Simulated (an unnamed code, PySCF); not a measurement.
C3H6ClFOSi (SMILES C=C[Si](F)(Cl)OC), singlet, geometry from GFN2-xTB, with bond 9-1 at 2.4 times its length. Base run: CASSCF(2,4)/STO-3G in PySCF.

Input for PySCF:
```python
from pyscf import gto, scf, mcscf
import numpy

mol = gto.M(
    atom='''
C    -2.843108    0.341744   -0.461601
C    -1.618087    0.781814   -0.704694
Si   -0.060698   -0.086736   -0.143644
F    -0.076135   -1.639562   -0.601980
Cl    0.222390   -0.175983    1.843918
O     1.123074    0.680945   -0.913892
C     2.520930    0.540304   -0.850720
H    -3.022800   -0.565808    0.090910
H    -4.949062    1.596034   -1.293447
H    -1.494642    1.699004   -1.264286
H     2.868299    0.611693    0.181507
H     2.823591   -0.423241   -1.263501
H     2.957501    1.345320   -1.440974
''',
    basis='sto-3g',
    charge=0,
    spin=0,
    verbose=3,
)

mf = scf.RHF(mol)
mf.kernel()
mc = mcscf.CASSCF(mf, 4, 2)
mc.fix_spin_(ss=0.0)
mc.kernel()
occ = numpy.linalg.eigvalsh(mc.fcisolver.make_rdm1(mc.ci, mc.ncas, mc.nelecas))[::-1]
ss = mc.fcisolver.spin_square(mc.ci, mc.ncas, mc.nelecas)[0]
print('natural occupations', occ.round(4), ' <S^2>', round(ss, 4))
```

Programs used: unnamed code, PySCF; a row that names a program was run with it.

The base run was repeated with changes; each row names its change, and settings that it needs were set with it.

| change | ΔE vs base (mEh) | natural occupations | <S^2> of the state |
|---|---|---|---|
| base | 0.000 | 1.32 0.68 0.00 0.00 | 0.00 |
| active space = 6 electrons, 6 orbitals | -53.584 | 1.99 1.86 1.31 0.69 0.14 0.01 | 0.00 |
| correction = SC-NEVPT2 | -240.7 | 1.32 0.68 0.00 0.00 | 0.00 |
| code = unnamed | 0.013 | - | - |
| code = unnamed; correction = SC-NEVPT2, all electrons | -240.1 | - | - |
| state_average = 2 states | 10.380 | - | - |
| active space = 6 electrons, 8 orbitals | -60.250 | 1.98 1.87 1.31 0.69 0.13 0.01 0.00 0.00 | 0.00 |
| solver = newton | -0.011 | 1.32 0.68 0.00 0.00 | 0.00 |
| orbitals = fixed (CASCI) | 20.054 | 1.34 0.66 0.00 0.00 | 0.00 |
| active space = 2 electrons, 2 orbitals | 0.007 | 1.32 0.68 | 0.00 |
| conv_tol = 1e-5 | 0.001 | 1.32 0.68 0.00 0.00 | 0.00 |

Active orbitals are taken around the Fermi level unless the row says otherwise; CASSCF can end in different local minima, and two programs can end on different orbitals. State-averaged rows give the lowest state.

The unnamed code warned in this series: the state or the total is in doubt.
